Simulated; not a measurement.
Species: Cr XX. Configuration: [He] 2s2 3d1 (not the ground configuration). All-electron calculation, non-relativistic Kohn-Sham, LDA (Slater exchange, Perdew-Wang correlation), spin-unpolarised, spherical densities, point nucleus. Program: a radial shooting solver on a logarithmic mesh with Libxc functionals.

Local quantities along the radius. ELF = 1/(1 + alpha^2) is the electron localisation function; alpha = (tau - tau_W)/tau_unif compares the Pauli kinetic energy density with that of the uniform gas.

r (bohr)    ELF       alpha
0.004413  1.000  0.00001560
0.005477  1.000  0.00002552
0.006744  1.000  0.00004155
0.00837   1.000  0.00007019
0.01031   1.000   0.0001188
0.01279   1.000   0.0002108
0.01575   1.000   0.0003784
0.01954   1.000   0.0007251
0.02426   1.000    0.001467
0.02986   1.000    0.003086
0.03706   1.000    0.007273
0.04563   1.000     0.01842
0.05664   0.997     0.05536
0.06973   0.966      0.1868
0.08654   0.628      0.7694
0.1074    0.101       2.988
0.1322    0.037       5.110
0.1641    0.165       2.253
0.2021    0.669      0.7026
0.2508    0.772      0.5440
0.3088    0.529      0.9441
0.3832    0.191       2.055
0.4756    0.062       3.904
0.5856    0.031       5.612
0.7268    0.016       7.816
0.8948    0.006       13.40
1.111     0.001       33.90
1.367     0.000       128.7
1.697     0.000       899.6

On this mesh the ELF has minima near r = 0.13 bohr, which separate the shells, and maxima near 0.23 (0.78).

Time and hardware: the calculation behind this needed 0.04 s of wall time on one thread of Arm Neoverse V1. The host was shared, so the time is rough.
